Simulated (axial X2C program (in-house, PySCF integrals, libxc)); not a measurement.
# Curves of BrCfBr⁺ from open-shell CI on f9 s0

Computed with an in-house all-electron X2C program for linear molecules (integrals from PySCF): two-component X2C with atomic mean-field Coulomb and Gaunt terms, basis Br dyall-v3z, Cf dyall-v3z (cores contracted in-house). Orbitals come from Hartree–Fock averaged over the configuration Cf f9 s0; CI then distributes these electrons over the f, s shells of Cf.

Scan along the symmetric stretch (R is each bond); masses Br 78.918 u, Cf 251.080 u, Br 78.918 u. Energies in cm⁻¹ from the lowest point; levels are followed by energy order within each Ω. Lowest level at 2.635 Å: 100% f9.

| R (Å) | (1)Ω=15/2 | (1)Ω=13/2 | (1)Ω=11/2 | (1)Ω=9/2 | (1)Ω=7/2 |
| --- | --- | --- | --- | --- | --- |
| 2.451 | 4849 | 6136 | 7212 | 7935 | 8260 |
| 2.543 | 1082 | 2298 | 3324 | 4031 | 4380 |
| 2.635 | 0 | 1148 | 2122 | 2806 | 3167 |
| 2.740 | 1136 | 2211 | 3125 | 3777 | 4142 |
| 2.846 | 4075 | 5081 | 5936 | 6552 | 6914 |
| 2.964 | 8741 | 9675 | 10467 | 11044 | 11397 |
| 3.109 | 15664 | 16517 | 17236 | 17767 | 18103 |

Question: Fit the curves (1)Ω=15/2, (1)Ω=13/2, (1)Ω=11/2, (1)Ω=9/2, (1)Ω=7/2 near their minima.

Answer: From the open-shell CI curves, Te from the lowest:

| level | Te (cm⁻¹) | Re (Å) | ωe (cm⁻¹) |
| --- | --- | --- | --- |
| (1)Ω=15/2 | 0 | 2.635 | 222.1 |
| (1)Ω=13/2 | 1147 | 2.638 | 221.1 |
| (1)Ω=11/2 | 2119 | 2.640 | 220.1 |
| (1)Ω=9/2 | 2801 | 2.642 | 219.4 |
| (1)Ω=7/2 | 3163 | 2.641 | 219.1 |

Without dynamic correlation distances can be off by several hundredths of an Å (long for ionic bonds, short for multiple bonds) and the wavenumbers are rough.

The 5 lowest curves are shown; the next is (1)Ω=1/2, from 3287 cm⁻¹.

Dynamic correlation is missing, so gaps between terms are too wide and other configurations may lie lower; the lowest level listed is that of this model, not necessarily the ground state. At most 4 roots were kept for each Ω > 0 (twice that for Ω = 0) within 2.2 eV of the lowest, so higher up levels can be missing between those listed; levels with Ω > 0 are doubly degenerate and listed once, Ω = 0 levels singly. States that fill the shells left empty in the average are placed too high. The molecule was held linear; bending was not examined.

Run times: 9 timed runs behind this (inputs of 3 atoms) took 7.8 s to 2.8 min of wall time each (median 13 s), on one thread of Arm Neoverse V2. The hosts were shared with other jobs, which can slow a run.
